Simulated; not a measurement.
Job for the program: R-CCSD(T)/cc-pVTZ on CH3BO (SMILES B.[C-]#[O+]), atoms moved off the minimum.

Input:
```yaml
crystal:
  periodic: [false, false, false]
  atoms:
    - {symbol: B, position_ang: [-1.45694026, -0.20461515, -0.45486467]}
    - {symbol: H, position_ang: [-2.00708071, -0.57646173, 0.56552709]}
    - {symbol: H, position_ang: [-1.60240421, 1.01789373, -0.83060039]}
    - {symbol: H, position_ang: [-1.21808523, -0.87549286, -1.56965217]}
    - {symbol: O, position_ang: [1.35388296, -0.08717545, 0.36539522]}
    - {symbol: C, position_ang: [0.38335365, -0.01701546, -0.04730455]}
basis:
  gaussian:
    orbitals: cc-pVTZ
magnetization: {spin_polarized: false}
correlation: {method: ccsd_t, electrons: outside_noble_gas}
scf: {lower_state_search: off}
output: {forces: true}
```

Program output:

```
Functional definition: HF
[...]
these checks for a lower state are left out or cut short: starts, cluster_reference, orbital_swaps, neighbouring_geometries, increment
integrals: 0.24 GiB planned
771 factors; integrals over basis functions are off by at most 9.5e-4 eV
mean field: 0.22 GiB planned
mean field evaluation 1: about -3785.1816 eV, gradient 2.7e1 eV
mean field evaluation 2: about -3785.1846 eV, gradient 2.7e1 eV
mean field evaluation 4: about -3786.8699 eV, gradient 3.3e0 eV
mean field evaluation 8: about -3786.9071 eV, gradient 1.8e-4 eV
mean field -3786.90707919 eV, -139.1662683023 hartree, gradient 2.9e-6 eV, S^2 0.000000; 0 other end points of the search recorded, 0 dependent functions left out
3 core orbitals not correlated
reference -3786.90707919 eV, -139.1662683023 hartree; 8, 8 occupied and 121, 121 virtual orbitals, 771 factors
densities: 1.09 GiB planned
second order -13.00305494 eV of doubles, -0.00000000 eV of singles
coupled cluster: 0.67 GiB planned
cycle   1  -13.15885114 eV  change   -1.6e-1 eV  update   9.2e-2
cycle   2  -13.56304620 eV  change   -4.0e-1 eV  update   2.8e-2
cycle   3  -13.65789414 eV  change   -9.5e-2 eV  update   1.4e-2
cycle   4  -13.64793049 eV  change    1.0e-2 eV  update   3.1e-3
cycle   5  -13.64913547 eV  change   -1.2e-3 eV  update   1.3e-3
cycle   6  -13.64899021 eV  change    1.5e-4 eV  update   4.2e-4
cycle   7  -13.64880094 eV  change    1.9e-4 eV  update   1.4e-4
cycle   8  -13.64881290 eV  change   -1.2e-5 eV  update   5.6e-5
cycle   9  -13.64880842 eV  change    4.5e-6 eV  update   1.4e-5
cycle  10  -13.64879976 eV  change    8.7e-6 eV  update   4.6e-6
perturbative correction -0.56006386 eV, -0.0205819672 hartree
the calculation of the forces begins
Total energy: -3801.11594281 eV, -139.6884344093 hartree
Atom 0 at    -1.456940    -0.204615    -0.454865 Å, force     1.618208     1.382128    -2.443277 eV/Å
Atom 1 at    -2.007081    -0.576462     0.565527 Å, force     0.540163    -0.086067    -0.479365 eV/Å
Atom 2 at    -1.602404     1.017894    -0.830600 Å, force    -0.139639    -1.364843     0.669356 eV/Å
Atom 3 at    -1.218085    -0.875493    -1.569652 Å, force    -0.661617     0.513146     1.938621 eV/Å
Atom 4 at     1.353883    -0.087175     0.365395 Å, force    10.855433    -0.509633     4.182940 eV/Å
Atom 5 at     0.383354    -0.017015    -0.047305 Å, force   -12.212548     0.065270    -3.868275 eV/Å
Dipole moment:     0.492525     0.025868     0.169214 e Å
Checks for a lower state left out: starts, cluster_reference, orbital_swaps, neighbouring_geometries, increment
```

The run converged.

Cost: very roughly 50 core-seconds.
